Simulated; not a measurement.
Reaction (ligand exchange at a B–N bond): `FBN[CH2][SnH3]` + `OC(F)(F)F` → `FBOC(F)(F)F` + `N[CH2][SnH3]`

Computed with an electronic-structure code on PBE0-D4/def2-TZVP structures; ΔE is electronic, products minus reactants. CCSD(T)/CBS adds triple-zeta CCSD(T) − MP2 to the extrapolated MP2 energy (def2 sets, frozen cores). DFT in def2-TZVPP. HSE06 is defined as in plane-wave codes. Elements past krypton have def2 core potentials. For Sn outer-core shells are correlated without core-valence functions, which leaves a few kJ/mol of doubt a bond. Each species was taken in one conformer, which may not be the lowest.

```
             level  ΔE (kJ/mol)  difference from CCSD(T)/CBS
           BLYP-D4         19.4                          4.9
            B97M-V         11.5                         -3.0
           PBE0-D4         20.1                          5.6
        r2SCANh-D4         16.6                          2.1
          HSE06-D4         20.2                          5.7
          BHLYP-D4         13.8                         -0.7
      CAM-B3LYP-D4         15.9                          1.4
           ωB97M-V         14.3                         -0.2
            B2PLYP         15.0                          0.5
          PBE-QIDH         16.3                          1.8
               PBE         21.7                          7.2
              PBE0         19.1                          4.6
             BHLYP         12.1                         -2.4
     HF/def2-QZVPP          1.2                        -13.3
SCS-MP2/def2-QZVPP         13.2                         -1.3
      HF/CBS(def2)          1.1                        -13.4
       CCSD(T)/CBS         14.5                            0
```

Largest T1 diagnostic among the species: 0.013.

In def2-TZVPP, CCSD(T) changes the Hartree–Fock value by +11.2 kJ/mol (the triples alone add +1.5 kJ/mol) and MP2 changes it by +13.4 kJ/mol. Leaving LDA and LC-ωPBE aside and taking each functional with its dispersion term where it has one, the values, not all of them listed here, spread over 11.2 kJ/mol, from B97M-V to PBE-D4. LDA lies +5.0 kJ/mol from PBE without D4.

CCSD(T)/CBS has its own doubt, a few kJ/mol and more with outer-core shells, so smaller differences from it don't rank the levels.

Wall-clock times of runs on species here (6 to 12 atoms): PBE-D4/def2-TZVPP single point (4 runs), 1.4 to 5.5 s each; CAM-B3LYP-D4/def2-TZVPP single point (4 runs), 1.6 to 4.3 s each; LC-wPBE/def2-TZVPP single point (2 runs), 2.5 to 3.8 s each; B97M-V/def2-TZVPP single point (4 runs), 3.6 to 13 s each; MP2/def2-QZVPP single point (4 runs), 11 to 55 s each; CCSD(T)/def2-TZVPP single point (4 runs), 26 s to 12 min each. They ran on 2 to 4 threads of various Arm Neoverse and Intel Xeon processors (where recorded). Some hosts were shared with other jobs. The program was a development build.
